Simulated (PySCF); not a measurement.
CCl2F, charge +1, singlet, geometry from GFN2-xTB (a state made from the parent by changing its charge), atoms displaced at random by about 0.05 Å a coordinate; HF/6-31G in PySCF.

Here is a job for PySCF.
```python
from pyscf import gto, scf
from pyscf.geomopt import geometric_solver

mol = gto.Mole()
mol.atom = '''
    F    -0.05896681    1.66087094   -0.06126774
    C     0.01537626    0.33749991   -0.01247309
    Cl    1.50732855   -0.36721860    0.06349602
    Cl   -1.43049827   -0.56473611    0.01261287
'''
mol.basis = '6-31g'
mol.charge = 1
mol.verbose = 3
mol.build()

def method(m):
    mf = scf.RHF(m)
    return mf

conv, mol_eq = geometric_solver.kernel(method(mol), maxsteps=100, convergence_set='GAU_TIGHT')
print('optimisation converged:', conv)
print(mol_eq.tostring(format='xyz'))
mf = method(mol_eq)
mf.kernel()
```

The log (banner, timings and long lists left out):

```
Custom engine selected.
Bonds will be generated from interatomic distances less than 1.20 times sum of covalent radii
12 internal coordinates being used (instead of 12 Cartesians)
Internal coordinate system (atoms numbered from 1):
Distance 1-2
Distance 2-3
Distance 2-4
Angle 1-2-4
Angle 3-2-4
Out-of-Plane 2-1-3-4
Translation-X 1-4
Translation-Y 1-4
Translation-Z 1-4
Rotation-A 1-4
Rotation-B 1-4
Rotation-C 1-4
<class 'geometric.internal.Distance'> : 3
<class 'geometric.internal.Angle'> : 2
<class 'geometric.internal.OutOfPlane'> : 1
<class 'geometric.internal.TranslationX'> : 1
<class 'geometric.internal.TranslationY'> : 1
<class 'geometric.internal.TranslationZ'> : 1
<class 'geometric.internal.RotationA'> : 1
<class 'geometric.internal.RotationB'> : 1
<class 'geometric.internal.RotationC'> : 1
> ===== Optimization Info: ====
> Job type: Energy minimization
> Maximum number of optimization cycles: 100
> Initial / maximum trust radius (Angstrom): 0.100 / 0.300
> Convergence Criteria:
> Will converge when all 5 criteria are reached:
>  |Delta-E| < 1.00e-06
>  RMS-Grad  < 1.00e-05
>  Max-Grad  < 1.50e-05
>  RMS-Disp  < 4.00e-05
>  Max-Disp  < 6.00e-05
> === End Optimization Info ===

Geometry optimization cycle 1
Cartesian coordinates (Angstrom)
 Atom        New coordinates             dX        dY        dZ
   F  -0.058967   1.660871  -0.061268    0.000000  0.000000  0.000000
   C   0.015376   0.337500  -0.012473    0.000000  0.000000  0.000000
  Cl   1.507329  -0.367219   0.063496    0.000000  0.000000  0.000000
  Cl  -1.430498  -0.564736   0.012613    0.000000  0.000000  0.000000

WARN: Mole.unit (angstrom) is changed to Bohr

converged SCF energy = -1055.7531870003
--------------- RHF_Scanner gradients ---------------
         x                y                z
0 F     0.0001503913     0.0387476667    -0.0002172428
1 C     0.0229748469    -0.0271568215    -0.0019304008
2 Cl    -0.0171826349     0.0012905457     0.0005539174
3 Cl    -0.0059426033    -0.0128813910     0.0015937262
----------------------------------------------
cycle 1: E = -1055.753187  dE = -1055.75  norm(grad) = 0.0571972
Step    0 : Gradient = 2.860e-02/3.875e-02 (rms/max) Energy = -1055.7531870003
[...]
Geometry optimization cycle 2
Cartesian coordinates (Angstrom)
 Atom        New coordinates             dX        dY        dZ
   F  -0.052318   1.603692  -0.080316    0.006649 -0.057179 -0.019048
   C   0.000716   0.318525   0.046167   -0.014660 -0.018975  0.058640
  Cl   1.542307  -0.328301   0.044093    0.034979  0.038918 -0.019404
  Cl  -1.457466  -0.527500  -0.007575   -0.026967  0.037236 -0.020188
converged SCF energy = -1055.75450752471
--------------- RHF_Scanner gradients ---------------
         x                y                z
0 F     0.0058475966     0.0001886176    -0.0062416708
1 C     0.0021820522    -0.0067029259     0.0170529619
2 Cl    -0.0045376261     0.0076384629    -0.0055465862
3 Cl    -0.0034920227    -0.0011241545    -0.0052647049
----------------------------------------------
cycle 2: E = -1055.75450752  dE = -0.00132052  norm(grad) = 0.0237604
Step    1 : Displace = 5.772e-02/6.335e-02 (rms/max) Trust = 1.000e-01 (=) Grad = 1.188e-02/1.845e-02 (rms/max) E (change) = -1055.7545075247 (-1.321e-03) Quality = 0.474
[...]
Geometry optimization cycle 3
Cartesian coordinates (Angstrom)
 Atom        New coordinates             dX        dY        dZ
   F  -0.080624   1.548219  -0.021471   -0.028306 -0.055474  0.058845
   C   0.001713   0.301911  -0.103517    0.000997 -0.016614 -0.149683
  Cl   1.575695  -0.313122   0.091571    0.033388  0.015179  0.047478
  Cl  -1.463545  -0.470592   0.035785   -0.006079  0.056908  0.043360
converged SCF energy = -1055.74725566801
--------------- RHF_Scanner gradients ---------------
         x                y                z
0 F    -0.0014815354    -0.0555002057     0.0116509163
1 C    -0.0156417080     0.0271854084    -0.0330348436
2 Cl     0.0072721608     0.0075643147     0.0115033421
3 Cl     0.0098510826     0.0207504826     0.0098805853
----------------------------------------------
cycle 3: E = -1055.74725567  dE = 0.00725186  norm(grad) = 0.0784914
Step    2 : Displace = 9.845e-02/1.507e-01 (rms/max) Trust = 1.000e-01 (=) Grad = 3.925e-02/5.673e-02 (rms/max) E (change) = -1055.7472556680 (+7.252e-03) Quality = -1.831
Rejecting step - quality is lower than -1.0
[...]
Geometry optimization cycle 4
Cartesian coordinates (Angstrom)
 Atom        New coordinates             dX        dY        dZ
   F  -0.089601   1.591508  -0.052729   -0.008977  0.043289 -0.031258
   C   0.011915   0.322723  -0.027497    0.010202  0.020812  0.076020
  Cl   1.557296  -0.348477   0.068569   -0.018399 -0.035355 -0.023002
  Cl  -1.446370  -0.499338   0.014024    0.017175 -0.028746 -0.021761
converged SCF energy = -1055.75486762771
--------------- RHF_Scanner gradients ---------------
         x                y                z
0 F    -0.0059976482    -0.0203783027     0.0037686861
1 C    -0.0006883406     0.0113723896    -0.0090733853
2 Cl     0.0034927351    -0.0005042844     0.0029091995
3 Cl     0.0031932538     0.0095101975     0.0023954997
----------------------------------------------
cycle 4: E = -1055.75486763  dE = -0.00761196  norm(grad) = 0.0283704
Step    3 : Displace = 5.118e-02/7.465e-02 (rms/max) Trust = 4.922e-02 (x) Grad = 1.419e-02/2.157e-02 (rms/max) E (change) = -1055.7548676277 (-3.601e-04) Quality = 0.115
[...]
Geometry optimization cycle 5
Cartesian coordinates (Angstrom)
 Atom        New coordinates             dX        dY        dZ
   F  -0.074172   1.617615  -0.059799    0.015429  0.026107 -0.007070
   C   0.007928   0.329937  -0.011622   -0.003986  0.007214  0.015875
  Cl   1.541565  -0.354808   0.063429   -0.015731 -0.006331 -0.005140
  Cl  -1.442082  -0.526327   0.010359    0.004288 -0.026989 -0.003665
converged SCF energy = -1055.75585616161
--------------- RHF_Scanner gradients ---------------
         x                y                z
[...]
Step    4 : Displace = 2.431e-02/3.116e-02 (rms/max) Trust = 2.461e-02 (-) Grad = 3.104e-03/4.617e-03 (rms/max) E (change) = -1055.7558561616 (-9.885e-04) Quality = 0.896
converged SCF energy = -1055.75591436908
Step    5 : Displace = 7.291e-03/9.730e-03 (rms/max) Trust = 3.481e-02 (+) Grad = 6.250e-04/7.856e-04 (rms/max) E (change) = -1055.7559143691 (-5.821e-05) Quality = 0.897
converged SCF energy = -1055.7559020859
[...]
cycle 7: E = -1055.75590209  dE = 1.22832e-05  norm(grad) = 0.00243366
Step    6 : Displace = 5.215e-03/5.772e-03 (rms/max) Trust = 4.922e-02 (+) Grad = 1.217e-03/1.686e-03 (rms/max) E (change) = -1055.7559020859 (+1.228e-05) Quality = -1.240
Rejecting step - quality is lower than -1.0
[...]
Geometry optimization cycle 8
Cartesian coordinates (Angstrom)
 Atom        New coordinates             dX        dY        dZ
   F  -0.070938   1.614725  -0.063478    0.002314 -0.000591  0.001230
   C   0.005275   0.329946  -0.001405   -0.000886 -0.001256 -0.003000
  Cl   1.541333  -0.351849   0.060057    0.000303  0.002401  0.000856
  Cl  -1.442431  -0.526406   0.007195   -0.001732 -0.000554  0.000913
converged SCF energy = -1055.75591695617
--------------- RHF_Scanner gradients ---------------
         x                y                z
0 F    -0.0003737573     0.0000447241    -0.0001376067
1 C     0.0004759482    -0.0000911155     0.0003546036
2 Cl    -0.0001787463    -0.0001182430    -0.0001044825
3 Cl     0.0000765554     0.0001646344    -0.0001125144
----------------------------------------------
cycle 8: E = -1055.75591696  dE = -1.48703e-05  norm(grad) = 0.000789731
Step    7 : Displace = 2.613e-03/3.099e-03 (rms/max) Trust = 2.607e-03 (x) Grad = 3.949e-04/6.005e-04 (rms/max) E (change) = -1055.7559169562 (-2.587e-06) Quality = 0.350
[...]
Geometry optimization cycle 9
Cartesian coordinates (Angstrom)
 Atom        New coordinates             dX        dY        dZ
   F  -0.070026   1.614705  -0.062997    0.000911 -0.000021  0.000481
   C   0.004754   0.329791  -0.002624   -0.000522 -0.000155 -0.001218
  Cl   1.541369  -0.351237   0.060414    0.000036  0.000612  0.000357
  Cl  -1.442856  -0.526842   0.007575   -0.000425 -0.000436  0.000380
converged SCF energy = -1055.75591818419
--------------- RHF_Scanner gradients ---------------
         x                y                z
0 F    -0.0000427150     0.0000434058     0.0000273489
1 C     0.0001112673    -0.0000728779    -0.0000756834
2 Cl    -0.0000600762     0.0000132808     0.0000236999
3 Cl    -0.0000084761     0.0000161914     0.0000246346
----------------------------------------------
cycle 9: E = -1055.75591818  dE = -1.22803e-06  norm(grad) = 0.000182111
Step    8 : Displace = 9.825e-04/1.334e-03 (rms/max) Trust = 2.607e-03 (=) Grad = 9.106e-05/1.530e-04 (rms/max) E (change) = -1055.7559181842 (-1.228e-06) Quality = 0.974
[...]
Geometry optimization cycle 10
Cartesian coordinates (Angstrom)
 Atom        New coordinates             dX        dY        dZ
   F  -0.069884   1.614669  -0.063092    0.000142 -0.000035 -0.000095
   C   0.004640   0.329806  -0.002355   -0.000113  0.000015  0.000269
  Cl   1.541392  -0.351160   0.060324    0.000023  0.000077 -0.000090
  Cl  -1.442909  -0.526899   0.007491   -0.000052 -0.000057 -0.000084
converged SCF energy = -1055.75591822459
--------------- RHF_Scanner gradients ---------------
         x                y                z
0 F     0.0000125536    -0.0000033898    -0.0000047303
1 C     0.0000152244    -0.0000201578     0.0000153429
2 Cl    -0.0000220237     0.0000234993    -0.0000060121
3 Cl    -0.0000057543     0.0000000483    -0.0000046004
----------------------------------------------
cycle 10: E = -1055.75591822  dE = -4.03963e-08  norm(grad) = 4.68259e-05
Step    9 : Displace = 1.894e-04/2.922e-04 (rms/max) Trust = 3.687e-03 (+) Grad = 2.341e-05/3.276e-05 (rms/max) E (change) = -1055.7559182246 (-4.040e-08) Quality = 0.867
[...]
Geometry optimization cycle 11
Cartesian coordinates (Angstrom)
 Atom        New coordinates             dX        dY        dZ
   F  -0.069922   1.614695  -0.063081   -0.000038  0.000026  0.000010
   C   0.004644   0.329837  -0.002393    0.000004  0.000031 -0.000039
  Cl   1.541399  -0.351217   0.060339    0.000008 -0.000057  0.000016
  Cl  -1.442882  -0.526899   0.007504    0.000026  0.000001  0.000013
converged SCF energy = -1055.75591822816
--------------- RHF_Scanner gradients ---------------
         x                y                z
0 F    -0.0000012701     0.0000004024     0.0000008892
1 C     0.0000062009    -0.0000028084    -0.0000019659
2 Cl    -0.0000047770     0.0000017566     0.0000004678
3 Cl    -0.0000001538     0.0000006494     0.0000006088
----------------------------------------------
cycle 11: E = -1055.75591823  dE = -3.56636e-09  norm(grad) = 8.92801e-06
Step   10 : Displace = 4.755e-05/5.674e-05 (rms/max) Trust = 5.215e-03 (+) Grad = 4.464e-06/7.085e-06 (rms/max) E (change) = -1055.7559182282 (-3.566e-09) Quality = 1.055
[...]
Geometry optimization cycle 12
Cartesian coordinates (Angstrom)
 Atom        New coordinates             dX        dY        dZ
   F  -0.069920   1.614697  -0.063085    0.000002  0.000001 -0.000004
   C   0.004639   0.329840  -0.002388   -0.000005  0.000003  0.000006
  Cl   1.541404  -0.351219   0.060338    0.000004 -0.000002 -0.000001
  Cl  -1.442883  -0.526901   0.007503   -0.000001 -0.000002 -0.000001
converged SCF energy = -1055.75591822823
--------------- RHF_Scanner gradients ---------------
         x                y                z
0 F     0.0000008637    -0.0000013047    -0.0000009429
1 C    -0.0000003081     0.0000012220     0.0000025334
2 Cl     0.0000001608     0.0000005286    -0.0000008095
3 Cl    -0.0000007164    -0.0000004459    -0.0000007810
----------------------------------------------
cycle 12: E = -1055.75591823  dE = -7.77618e-11  norm(grad) = 3.69139e-06
Step   11 : Displace = 5.159e-06/7.961e-06 (rms/max) Trust = 7.375e-03 (+) Grad = 1.846e-06/2.830e-06 (rms/max) E (change) = -1055.7559182282 (-7.776e-11) Quality = 1.033
[...]
Converged! =D

optimisation converged: True
4
XYZ from PySCF
F          -0.06991983        1.61469655       -0.06308539
C           0.00463931        0.32983951       -0.00238787
Cl          1.54140370       -0.35121902        0.06033839
Cl         -1.44288345       -0.52690089        0.00750293
converged SCF energy = -1055.75591822823
```
